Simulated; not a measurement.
Cost and result for the atomization energy of C$_{2}$Cl$_{2}$F$_{6}$Ge, SMILES `F[C](F)(F)[Ge]([Cl])([Cl])[C](F)(F)F` (11 atoms, 10 bonds).

```
atom   x (Å)   y (Å)   z (Å)
  F1   1.766   0.009   1.508
  C2   1.526  -0.661   0.378
  F3   1.141  -1.897   0.705
  F4   2.669  -0.749  -0.301
 Ge5   0.100   0.262  -0.704
 Cl6   0.765   2.219  -1.169
 Cl7  -0.250  -0.864  -2.463
  C8  -1.626   0.398   0.326
  F9  -2.571   1.007  -0.390
 F10  -1.447   1.092   1.453
 F11  -2.073  -0.816   0.656
```

Total charge 0; spin multiplicity 1. Correlated methods include outer-core shells of Ge, which these sets cover unevenly. Scalar relativity is left out up to krypton. The structure was optimised at the PBE0-D4/def2-TZVP level. Program: an electronic-structure code. All runs use 4 threads of an AMD EPYC 7R13 on a shared host and a share of an NVIDIA H100 80 GB. Times are those of one run each, without the atoms' runs, and a repeat can differ threefold. Electronic energies, without spin–orbit coupling; frozen cores. CCSD(T)/CBS adds CCSD(T) − MP2 in def2-TZVPP to the MP2 limit, and its time is that of the two runs behind it. T1 = 0.012. With those shells the extrapolation isn't a true limit. HSE06 is the plane-wave form, built on full-range PBE exchange.

CCSD(T)/CBS is a level of theory with its own doubt, some kJ/mol a heavy atom from the limit and from the frozen cores, so smaller differences don't rank the functionals.

```json
{"level": "revPBE-D4/def2-TZVPP", "functions": "380", "wall time": "1.9 s", "atomization (kJ/mol)": "4149.7", "difference from CCSD(T)/CBS": "47.5", "per bond": "4.8"}
{"level": "LDA (SPW92)/def2-TZVPP", "functions": "380", "wall time": "2.1 s", "atomization (kJ/mol)": "5119.7", "difference from CCSD(T)/CBS": "1017.5", "per bond": "101.7"}
{"level": "BLYP-D4/def2-TZVPP", "functions": "380", "wall time": "2.1 s", "atomization (kJ/mol)": "4120.0", "difference from CCSD(T)/CBS": "17.8", "per bond": "1.8"}
{"level": "HSE06-D4/def2-TZVPP", "functions": "380", "wall time": "2.1 s", "atomization (kJ/mol)": "4152.5", "difference from CCSD(T)/CBS": "50.3", "per bond": "5.0"}
{"level": "BHLYP-D4/def2-TZVPP", "functions": "380", "wall time": "2.1 s", "atomization (kJ/mol)": "3800.2", "difference from CCSD(T)/CBS": "-302.0", "per bond": "-30.2"}
{"level": "PBE-D4/def2-TZVPP (with forces)", "functions": "380", "wall time": "2.3 s", "atomization (kJ/mol)": "4347.6", "difference from CCSD(T)/CBS": "245.4", "per bond": "24.5"}
{"level": "CAM-B3LYP-D4/def2-TZVPP", "functions": "380", "wall time": "2.4 s", "atomization (kJ/mol)": "4112.9", "difference from CCSD(T)/CBS": "10.7", "per bond": "1.1"}
{"level": "B97M-V/def2-TZVPP", "functions": "380", "wall time": "2.5 s", "atomization (kJ/mol)": "4137.5", "difference from CCSD(T)/CBS": "35.3", "per bond": "3.5"}
{"level": "PBE-QIDH/def2-TZVPP", "functions": "380", "wall time": "2.7 s", "atomization (kJ/mol)": "4093.4", "difference from CCSD(T)/CBS": "-8.8", "per bond": "-0.9"}
{"level": "CCSD(T)/def2-SVP", "functions": "180", "wall time": "2.9 s", "atomization (kJ/mol)": "3841.2", "difference from CCSD(T)/CBS": "-261.0", "per bond": "-26.1"}
{"level": "MP2/def2-QZVPP", "functions": "685", "wall time": "9.1 s", "atomization (kJ/mol)": "4298.8", "difference from CCSD(T)/CBS": "196.6", "per bond": "19.7"}
{"level": "CCSD(T)/def2-TZVPP", "functions": "380", "wall time": "20 s", "atomization (kJ/mol)": "3980.5", "difference from CCSD(T)/CBS": "-121.7", "per bond": "-12.2"}
{"level": "CCSD(T)/CBS(def2)", "functions": "–", "wall time": "29 s", "atomization (kJ/mol)": "4102.2", "difference from CCSD(T)/CBS": "0.0", "per bond": "0.0"}
```

From r2SCAN to r2SCAN0 (25 % exact exchange), in def2-TZVPP and without D4, the atomization energy moves by −175.4 kJ/mol: exact exchange takes away binding that semilocal exchange gives to molecules. In def2-TZVPP, CCSD(T) changes the Hartree–Fock value by +1311.6 kJ/mol (the triples alone add +118.7 kJ/mol) and MP2 changes it by +1559.3 kJ/mol; breaking electron pairs costs correlation energy, which Hartree–Fock lacks. The D4 term adds +62.3 kJ/mol with B3LYP and +33.7 kJ/mol with PBE0; it sums over pairs of atoms, weighted by their polarisabilities, and B3LYP, whose exchange is more repulsive, gets the larger term.

B3LYP here is the variant with VWN-RPA as its local correlation; programs differ in this.

For some Ge, Se and Sn compounds the MP2-based and the directly extrapolated limit differ by 10 to 25 kJ/mol.
